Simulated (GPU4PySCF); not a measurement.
GPU4PySCF job for Al2(mu-NH2)2(OMe)4 (C4H16Al2N2O4), SMILES C[O][Al]([NH2])[O]C.C[O][Al]([NH2])[O]C (of the two monomers; the molecule is their bridged dimer), neutral, multiplicity 1, PBE/def2-TZVPD. Coordinates come from a B3LYP-D3(BJ)/def2-TZVP optimisation. The isomer is the one that the SMILES or the coordinates give; other isomers of the formula were not compared. The values are those of a single conformer.

```python
import numpy as np
import cupy as cp
from pyscf import gto, lo
from gpu4pyscf import dft
from gpu4pyscf.pop import esp
from gpu4pyscf.qmmm import mbis
from gpu4pyscf.properties import polarizability

mol = gto.M(
    atom='''
    Al    1.31321845   -0.01192781   -0.46130950
    Al   -1.31433093    0.01512248    0.46660511
    N     0.12457864    1.30784902    0.31973314
    H    -0.08717777    2.08228310   -0.30159137
    H     0.43949424    1.70126470    1.19946062
    O     2.54529681   -0.53297641    0.59309554
    C     3.85583602   -0.11972976    0.86511049
    H     4.33322657    0.35652148   -0.00030193
    H     3.88175577    0.59555117    1.69612980
    H     4.46713409   -0.98140604    1.15073292
    O     1.61719208    0.49390497   -2.05922417
    C     2.45308028    0.05407720   -3.09370177
    H     2.74718861    0.90112822   -3.72112907
    H     3.36959291   -0.41860943   -2.71925147
    H     1.94137906   -0.67278802   -3.73625950
    N    -0.12563596   -1.30485778   -0.31354585
    H    -0.43955964   -1.69802971   -1.19375610
    H     0.08596929   -2.07954632    0.30749938
    O    -1.61974450   -0.49004297    2.06443876
    C    -2.46172140   -0.05530311    3.09616933
    H    -1.95500051    0.67151554    3.74266850
    H    -3.37779304    0.41565293    2.71855554
    H    -2.75612024   -0.90477702    3.72017901
    O    -2.54403139    0.53772576   -0.59020210
    C    -3.84390256    0.10775405   -0.88600165
    H    -4.44197611    0.95081300   -1.24521716
    H    -3.84214778   -0.65661944   -1.67284014
    H    -4.35355961   -0.31510487   -0.01135523
    ''',
    basis='def2-TZVPD',
    charge=0,
    spin=0,
    max_memory=12000,
    verbose=4,
)
mf = dft.RKS(mol, xc='pbe').density_fit(auxbasis='def2-universal-jkfit')
mf.grids.atom_grid = (99, 590)
mf.conv_tol = 1e-10
mf.max_cycle = 100
mf.kernel()
print('orbital energies / hartree', mf.mo_energy.get()[max(0, mol.nelectron // 2 - 10):mol.nelectron // 2 + 6].round(5))

# [left out here: the lines that compute and print the populations, bond orders and multipoles]
```

Output:

```
[...]
MBIS shell 28 from atom 18 O has population = 1.6456466832842287 and width = 0.05682859186592421
MBIS shell 29 from atom 18 O has population = 7.184118866393452 and width = 0.4091340649567133
MBIS shell 30 from atom 19 C has population = 1.6615898348730829 and width = 0.07715918371513378
MBIS shell 31 from atom 19 C has population = 4.328816468785803 and width = 0.5063695890931584
MBIS shell 32 from atom 20 H has population = 0.9426546780916728 and width = 0.3959487238654639
MBIS shell 33 from atom 21 H has population = 0.9455161839568909 and width = 0.396778858639471
MBIS shell 34 from atom 22 H has population = 0.9280297443223122 and width = 0.3917560710383588
MBIS shell 35 from atom 23 O has population = 1.645640780103152 and width = 0.056828408195539915
MBIS shell 36 from atom 23 O has population = 7.183932203948972 and width = 0.4091281766911608
MBIS shell 37 from atom 24 C has population = 1.6615827213863505 and width = 0.07715903751956445
MBIS shell 38 from atom 24 C has population = 4.32857377417562 and width = 0.5063551243113246
MBIS shell 39 from atom 25 H has population = 0.9275652642359524 and width = 0.3916041921182464
MBIS shell 40 from atom 26 H has population = 0.9438267979288484 and width = 0.3962707753560233
MBIS shell 41 from atom 27 H has population = 0.9452527967178157 and width = 0.39670014243919455
MBIS Charge (a.u.)
Al     1.87108174
Al     1.87127685
N     -1.53657552
H      0.47342650
H      0.46479072
O     -0.82962683
C      0.00925288
H      0.05445468
H      0.05772556
H      0.07187612
O     -0.82948080
C      0.00910896
H      0.07211763
H      0.05464238
H      0.05727067
N     -1.53671303
H      0.46470142
H      0.47341619
O     -0.82976555
C      0.00959370
H      0.05734532
H      0.05448382
H      0.07197025
O     -0.82957298
C      0.00984351
H      0.07243473
H      0.05617320
H      0.05474720
MBIS Dipole x y z (a.u.)
Al    -0.04952022     0.00053766     0.01766299
Al     0.04957062    -0.00028747    -0.01709555
N      0.00447106     0.08678148     0.01033683
H     -0.00449135     0.00986225    -0.01297539
H      0.00548599     0.00328099     0.01543411
O      0.20713305    -0.06793863     0.17499657
C     -0.19586075    -0.07803995    -0.02364677
H      0.01496679     0.02294471    -0.05483054
H     -0.01549905     0.03340876     0.04578591
H      0.01532158    -0.05531999     0.01328082
O      0.05203786     0.06521345    -0.26666501
C     -0.13522778     0.08214871     0.14120228
H      0.00366450     0.05486922    -0.02112571
H      0.04625290    -0.02240884     0.03335539
H     -0.04113555    -0.03376647    -0.02485047
N     -0.00458323    -0.08673945    -0.00972377
H     -0.00547403    -0.00326657    -0.01543960
H      0.00447656    -0.00985499     0.01297734
O     -0.05236859    -0.06527975     0.26672722
C      0.13614193    -0.08132776    -0.14087862
H      0.04096036     0.03386638     0.02507477
H     -0.04613808     0.02237227    -0.03349846
H     -0.00359491    -0.05495392     0.02097954
O     -0.20622973     0.06769331    -0.17577686
C      0.19407987     0.08064195     0.02760307
H     -0.01466222     0.05450174    -0.01696570
H      0.01663459    -0.03620911    -0.04315736
H     -0.01667097    -0.01940601     0.05555395
MBIS Quadrupole xx yy zz xy xz yz (a.u.)
Al    -4.01871871    -4.01563895    -3.98545907    -0.00312919     0.01303107    -0.00903031
Al    -4.01784999    -4.01460475    -3.98559546    -0.00315533     0.01347752    -0.00905724
N     -6.70569477    -6.60990472    -6.45712212    -0.00732437     0.10003956    -0.02427574
H     -0.21886127    -0.22060913    -0.21502183     0.00155673     0.00160780     0.00444840
H     -0.22581314    -0.22204094    -0.22541540    -0.00174935     0.00009517    -0.00506426
O     -4.74515259    -4.79141918    -4.81525666     0.01956047    -0.03121634     0.02178967
C     -4.40035654    -4.43279262    -4.44443649     0.04625702    -0.02201729     0.00224270
H     -0.58523185    -0.60063871    -0.59325248     0.00278157     0.01501090     0.00273733
H     -0.56459732    -0.59955550    -0.60084281     0.00216338    -0.00353158    -0.00534416
H     -0.55623997    -0.56952880    -0.57494700     0.01876099     0.00179951     0.00397886
O     -4.74244304    -4.79089257    -4.81807678    -0.00271220    -0.02722187     0.02964482
C     -4.39789415    -4.43135263    -4.44939628    -0.03491095    -0.01590166     0.03176904
H     -0.56531823    -0.56840476    -0.56584273    -0.01213519    -0.00920267     0.01511905
H     -0.60306161    -0.60011900    -0.57507507    -0.00057639    -0.00682392     0.00442320
H     -0.57649086    -0.60026836    -0.59029290    -0.00555874    -0.01700008    -0.00247055
N     -6.70650512    -6.61120597    -6.45679726    -0.00694489     0.10061160    -0.02368417
H     -0.22587524    -0.22211934    -0.22548381    -0.00177745     0.00009378    -0.00507399
H     -0.21887176    -0.22060688    -0.21501130     0.00155869     0.00161045     0.00445721
O     -4.74260785    -4.79113063    -4.81895090    -0.00256907    -0.02733912     0.02953018
C     -4.39626493    -4.43035817    -4.44838115    -0.03460090    -0.01599897     0.03164269
H     -0.57618113    -0.60014054    -0.59030662    -0.00541852    -0.01693877    -0.00256742
H     -0.60332099    -0.60037793    -0.57547159    -0.00053400    -0.00703993     0.00443789
H     -0.56534969    -0.56873059    -0.56604373    -0.01217186    -0.00926426     0.01503037
O     -4.74547861    -4.79163181    -4.81493086     0.02005880    -0.03072559     0.02170362
C     -4.39990382    -4.43054715    -4.44301297     0.04666170    -0.02145854     0.00549579
H     -0.55531460    -0.56815294    -0.57434689     0.01862307     0.00145266     0.00437058
H     -0.56677169    -0.60239461    -0.60273755     0.00212822    -0.00250402    -0.00535438
H     -0.58576463    -0.59967021    -0.59250089     0.00361235     0.01555491     0.00325282
MBIS Octupole xxx yyy zzz xxy xxz xyy xyz xzz yyz yzz (a.u.)
Al    -0.15415440     0.00152265     0.13037658     0.03716552    -0.03689474    -0.04398608    -0.00540617    -0.10274590     0.01528973    -0.03578729
Al     0.15601127    -0.00069234    -0.12844117    -0.03961336     0.03809875     0.04512773    -0.00540617     0.10227278    -0.01291032     0.03611968
N      0.05945159     0.23182963    -0.15493997     0.29614798     0.01662450     0.07361092    -0.00540617    -0.10109071     0.22222224    -0.21166232
H     -0.00041079    -0.00398646    -0.00612717     0.00111312    -0.00088208    -0.00091069    -0.00540617    -0.00206548    -0.00238031    -0.00171230
H      0.00185284    -0.00604737     0.00482783     0.00206063     0.00163238     0.00053950    -0.00540617     0.00048494     0.00185728    -0.00214678
O      0.17797111    -0.04646715     0.50984967    -0.17018815     0.00817929     0.23985348    -0.00540617     0.24940735     0.17160849     0.00358415
C     -0.16386456    -0.31615804    -0.12046781     0.13548812     0.18902602    -0.31667881    -0.00540617    -0.29635854    -0.07686903    -0.16480475
H     -0.02621869    -0.00984763    -0.03701949     0.00145876     0.00821812    -0.02498872    -0.00540617    -0.01313574    -0.01606098    -0.00361790
H     -0.03499312    -0.01910666     0.00013879    -0.00210147     0.00041309    -0.03227888    -0.00540617    -0.02693779    -0.00437920    -0.01321033
H     -0.05040009    -0.02548038    -0.00848539     0.00351964     0.00370927    -0.01628721    -0.00540617    -0.02598784    -0.00543293    -0.01729057
O      0.18237868     0.03568579    -0.57642796     0.06915249    -0.10155482     0.07392901    -0.00540617    -0.16817292    -0.27898682     0.09983165
C     -0.53406500     0.33720700     0.26049068     0.05136255    -0.01782398    -0.18611226    -0.00540617     0.13202344     0.25088372    -0.02534769
H     -0.04915521     0.02655696     0.04275074     0.00974570     0.00925302    -0.00856703    -0.00540617    -0.00676944     0.01408257     0.00485940
H     -0.02424495     0.01188061     0.03156877     0.00530694     0.01601693    -0.00883902    -0.00540617     0.01174333     0.02802555    -0.00339537
H     -0.04155565     0.02092486     0.03868119     0.00947986    -0.00042330    -0.02180358    -0.00540617    -0.00645133     0.02366667     0.00571987
N     -0.06169185    -0.23264766     0.15904442    -0.29466454    -0.01599223    -0.07195489    -0.00540617     0.10256028    -0.22001627     0.21287895
H     -0.00189137     0.00605250    -0.00483355    -0.00200507    -0.00163191    -0.00054664    -0.00540617    -0.00047988    -0.00185229     0.00217299
H      0.00037465     0.00402004     0.00615926    -0.00110364     0.00089057     0.00091058    -0.00540617     0.00207062     0.00239516     0.00173176
O     -0.18190748    -0.03679173     0.57850813    -0.07039000     0.09874354    -0.07567742    -0.00540617     0.16799588     0.27987094    -0.09826371
C      0.53446089    -0.33389830    -0.26219318    -0.04984555     0.02187925     0.18846971    -0.00540617    -0.13136713    -0.25228609     0.02237090
H      0.04166580    -0.02045590    -0.03871828    -0.00939077     0.00052182     0.02196902    -0.00540617     0.00666126    -0.02366644    -0.00572968
H      0.02495105    -0.01176612    -0.03140136    -0.00525900    -0.01562631     0.00903546    -0.00540617    -0.01168347    -0.02797154     0.00306038
H      0.04938671    -0.02641042    -0.04275702    -0.00954438    -0.00909812     0.00869848    -0.00540617     0.00681851    -0.01417964    -0.00491907
O     -0.18812541     0.04184807    -0.51756101     0.17303533    -0.00196107    -0.23318542    -0.00540617    -0.24200454    -0.17362050    -0.00375965
C      0.17666895     0.33583690     0.13044989    -0.13487371    -0.19338303     0.30204639    -0.00540617     0.28963492     0.09053928     0.15868213
H      0.05037571     0.02667444     0.00897856    -0.00308892    -0.00324245     0.01547110    -0.00540617     0.02597257     0.00660740     0.01692469
H      0.03413916     0.01968524     0.00056249     0.00231247    -0.00135631     0.03162023    -0.00540617     0.02721609     0.00604952     0.01244592
H      0.02788943     0.01335206     0.03599790    -0.00101454    -0.00764137     0.02398658    -0.00540617     0.01284583     0.01700332     0.00315953
MBIS radial moments <r^2> <r^3> <r^4> (a.u.)
Al    12.01981674    33.27420034   132.40926087
Al    12.01805019    33.26910389   132.39737783
N     19.77272161    47.69490289   139.39598828
H      0.65449223     1.04693469     2.02165363
H      0.67326948     1.08226246     2.09540374
O     14.35182842    28.92417448    70.46145951
C     13.27758564    33.12642930   101.55809553
H      1.77912304     3.54076560     8.54676203
H      1.76499564     3.50770704     8.46582808
H      1.70071576     3.33955007     7.96926890
O     14.35141239    28.92370007    70.46255124
C     13.27864306    33.12984157   101.57047049
H      1.69956571     3.33641471     7.95949734
H      1.77825569     3.53845510     8.53986102
H      1.76705212     3.51314272     8.48216483
N     19.77450835    47.70254970   139.43396560
H      0.67347840     1.08268738     2.09648470
H      0.65448994     1.04691494     2.02157622
O     14.35268937    28.92639097    70.46716504
C     13.27500425    33.11743505   101.52226893
H      1.76662830     3.51198086     8.47862484
H      1.77917050     3.54127569     8.54962735
H      1.70012401     3.33779685     7.96334967
O     14.35204128    28.92561561    70.46905955
C     13.27346394    33.11247152   101.50447662
H      1.69781443     3.33147879     7.94371285
H      1.77190385     3.52587955     8.52019135
H      1.77793573     3.53813530     8.54096218
MBIS charges [ 1.8711  1.8713 -1.5366  0.4734  0.4648 -0.8296  0.0093  0.0545  0.0577
  0.0719 -0.8295  0.0091  0.0721  0.0546  0.0573 -1.5367  0.4647  0.4734
 -0.8298  0.0096  0.0573  0.0545  0.072  -0.8296  0.0098  0.0724  0.0562
  0.0547]
static polarisability / bohr^3 [[152.581   0.204  -6.32 ]
 [  0.204 113.128   1.647]
 [ -6.32    1.647 136.855]]
```

The calculation finished and met its thresholds.
